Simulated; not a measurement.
Reactions of `O[SiH2][SiH2][SiH2]F`.

Program: an electronic-structure code. Geometries: PBE0-D4/def2-TZVP. ΔE: electronic, gas phase. CCSD(T)/CBS adds triple-zeta CCSD(T) − MP2 to the extrapolated MP2 energy (def2 sets, frozen cores). This one scheme is used for every species, atoms too. DFT in def2-TZVPP. B3LYP here is the variant with VWN-RPA as its local correlation; programs differ in this. No spin–orbit coupling; open shells (•) take unrestricted orbitals. Spin–orbit coupling would lower the free atoms: a little for F, O, Si. For Se outer-core shells are correlated without core-valence functions, so the limit isn't a true one: a few kJ/mol of doubt a bond, and 10 to 20 or more in all where bonds break to atoms. Scalar relativity is left out up to krypton. Each species was taken in one conformer, which may not be the lowest.

```tsv
reaction	PBE-D4 (kcal/mol)	B3LYP-D4 (kcal/mol)	ωB97M-V (kcal/mol)	r2SCAN-D4 (kcal/mol)	CCSD(T)/CBS(def2) (kcal/mol)
`O[SiH2][SiH2][SiH2]F` + `O[SiH](O)O` → `O[SiH2]O[SiH](O)O` + `F[SiH2][SiH3]`	-25.3	-31.4	-32.1	-30.2	-31.5
`O[SiH2][SiH2][SiH2]F` + H₂ → `O[SiH2][SiH3]` + `F[SiH3]`	-0.3	-3.7	-4.9	-2.5	-4.0
`O[SiH2][SiH2][SiH2]F` + `O=CO` → `O=CO[SiH2]F` + `O[SiH2][SiH3]`	-16.0	-21.4	-22.7	-20.8	-22.4
`O[SiH2][SiH2][SiH2]F` + H₂S → `F[SiH2][SiH2]S` + `O[SiH3]`	-9.7	-11.8	-12.9	-11.8	-12.3
`O[SiH2][SiH2][SiH2]F` + H₂Se → `O[SiH2][SiH2][SeH]` + `F[SiH3]`	-13.2	-14.8	-15.8	-14.8	-16.1
`O[SiH2][SiH2][SiH2]F` → `O[SiH]` + `F[SiH2][SiH3]`	45.6	43.0	41.7	48.6	44.2
`O[SiH2][SiH2][SiH2]F` + CH₄ → `C[SiH2][SiH2][SiH2]F` + H₂O	18.2	21.3	20.5	20.7	19.9
`O[SiH2][SiH2][SiH2]F` → F• + 7 H• + O• + 3 Si•	933.7	934.7	937.7	937.9	942.8
`O[SiH2][SiH2][SiH2]F` + H₂ → `O[SiH3]` + `F[SiH2][SiH3]`	-0.1	-3.6	-4.8	-2.3	-3.9
`O[SiH2][SiH2][SiH2]F` + H₂O → `O[SiH2][SiH2]F` + `O[SiH3]`	-11.9	-17.3	-18.2	-16.1	-16.8
```

Largest T1 diagnostic: 0.016, for `O=CO`.

Wall times of runs on species here (2 to 14 atoms): PBE-D4/def2-TZVPP single point (19 runs), 0.1 to 16 s each on 2 to 4 threads, plus one NVIDIA H100 GPU for 2 of the runs; PBE0-D4/def2-TZVP vibrational analysis (14 runs), 0.15 s to 2.8 min each on 2 to 4 threads. They ran on various AMD EPYC, Arm Neoverse and Intel Xeon processors (where recorded). Some hosts and some GPUs were shared, and the program was a development build.
